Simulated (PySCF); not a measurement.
Job file and geometry (Å, from GFN2-xTB) of an NMR shielding run on `C(C[C@H](B)C(=C)CC)=C`, C8H15B, GIAO PBE0/pcSseg-1 NMR shielding, non-relativistic, gas phase in PySCF 2.14.0, density-fitted response routines; density fitting, a coarse starting grid and PySCF grid level 2 are the driver's defaults:

```
$ OMP_NUM_THREADS=1 python probes_run.py task.json out

{"job": {"kind": "nmr", "xc": "PBE0", "basis": "pcSseg-1"}, "charge": 0, "multiplicity": 1}
B     -0.497102    -2.299383     0.571034
C      0.013036    -0.819141     0.700978
C      1.518531    -0.545110     0.779836
C      1.811247     0.897606     0.518164
C      2.245335     1.749480     1.427814
C     -0.623501    -0.611836    -0.654027
C     -0.112127    -1.130021    -1.773651
C     -1.904604     0.176071    -0.681167
C     -1.613101     1.676338    -0.611808
H     -1.611370    -2.558409     0.818492
H      0.236368    -3.144416     0.235065
H     -0.491217    -0.187525     1.432627
H      2.049100    -1.163330     0.054178
H      1.867783    -0.818949     1.777429
H      1.611393     1.232523    -0.491898
H      2.425656     2.787553     1.203728
H      2.447811     1.440260     2.440905
H     -0.600509    -0.995780    -2.726212
H      0.821319    -1.663240    -1.796204
H     -2.527271    -0.109339     0.168631
H     -2.459159    -0.040554    -1.597088
H     -1.049085     1.917137     0.286467
H     -2.541748     2.242466    -0.600682
H     -1.028520     1.987363    -1.475055
```

Q: Write the output of this run.

A: 
```
coarse grid: 19080 points
cycle   1  E = -338.0787038453  dE =  8.957e-01  |g| = 4.506e-01  |ddm| = 4.233e+00
cycle   2  E = -338.0837017267  dE = -4.998e-03  |g| = 4.477e-01  |ddm| = 8.394e-01
cycle   3  E = -338.1369488004  dE = -5.325e-02  |g| = 5.720e-02  |ddm| = 4.497e-01
cycle   4  E = -338.1374210842  dE = -4.723e-04  |g| = 3.771e-02  |ddm| = 8.736e-02
cycle   5  E = -338.1377568968  dE = -3.358e-04  |g| = 9.352e-03  |ddm| = 3.779e-02
cycle   6  E = -338.1377805675  dE = -2.367e-05  |g| = 1.711e-03  |ddm| = 1.026e-02
cycle   7  E = -338.1377813215  dE = -7.540e-07  |g| = 2.908e-04  |ddm| = 1.930e-03
final grid: 181456 points
cycle   8  E = -338.1932351446  dE = -8.042e-05  |g| = 9.801e-03  |ddm| = 5.245e-02
cycle   9  E = -338.1932282834  dE =  6.861e-06  |g| = 1.110e-02  |ddm| = 2.009e-02
cycle  10  E = -338.1932605957  dE = -3.231e-05  |g| = 1.884e-03  |ddm| = 1.161e-02
cycle  11  E = -338.1932614564  dE = -8.608e-07  |g| = 3.602e-04  |ddm| = 1.855e-03
cycle  12  E = -338.1932614861  dE = -2.972e-08  |g| = 1.216e-04  |ddm| = 3.896e-04
cycle  13  E = -338.1932614904  dE = -4.265e-09  |g| = 2.467e-05  |ddm| = 1.506e-04
cycle  14  E = -338.1932614906  dE = -1.460e-10  |g| = 9.478e-06  |ddm| = 3.569e-05
converged SCF energy = -338.1932614906

GIAO shielding tensors (ppm)
atom      isotropic    diamagn.    paramagn.     s11        s22        s33       span
  0 B       62.109     195.086    -132.978     20.519     36.772    129.034    108.515
  1 C      133.318     250.194    -116.876    103.835    141.515    154.605     50.770
  2 C      142.708     247.802    -105.094    127.285    140.026    160.814     33.528
  3 C       37.663     257.213    -219.551    -90.863     39.540    164.311    255.175
  4 C       66.894     253.158    -186.264    -43.560     87.023    157.218    200.778
  5 C       44.239     265.513    -221.273    -68.510     39.135    162.093    230.603
  6 C       55.152     254.133    -198.980    -62.588     66.727    161.318    223.906
  7 C      147.991     247.419     -99.428    129.850    140.732    173.392     43.541
  8 C      169.447     248.768     -79.321    155.281    169.788    183.271     27.990
  9 H       27.269      31.142      -3.873     24.236     26.614     30.956      6.719
 10 H       26.752      31.732      -4.980     22.823     27.050     30.385      7.562
 11 H       29.039      34.922      -5.883     25.291     30.333     31.491      6.200
 12 H       29.311      32.859      -3.548     25.608     28.729     33.595      7.987
 13 H       29.240      32.192      -2.952     25.425     28.055     34.240      8.815
 14 H       25.311      34.202      -8.890     21.425     24.516     29.992      8.566
 15 H       26.481      29.752      -3.272     23.336     25.372     30.733      7.397
 16 H       26.333      30.816      -4.483     22.759     25.617     30.623      7.864
 17 H       25.658      32.228      -6.570     22.043     24.548     30.383      8.340
 18 H       26.344      33.544      -7.200     22.321     24.936     31.774      9.453
 19 H       29.813      31.986      -2.173     25.521     29.054     34.865      9.344
 20 H       29.524      31.818      -2.293     25.082     28.685     34.806      9.724
 21 H       30.078      32.596      -2.518     25.536     30.290     34.407      8.871
 22 H       30.484      28.996       1.487     26.083     27.302     38.065     11.982
 23 H       30.909      31.671      -0.762     27.640     28.918     36.168      8.528
```

Size and cost of the density-fitted run: 228 basis functions, 110 s wall time on 1 thread of an Arm Neoverse N1, shared host; peak memory 1 GiB.
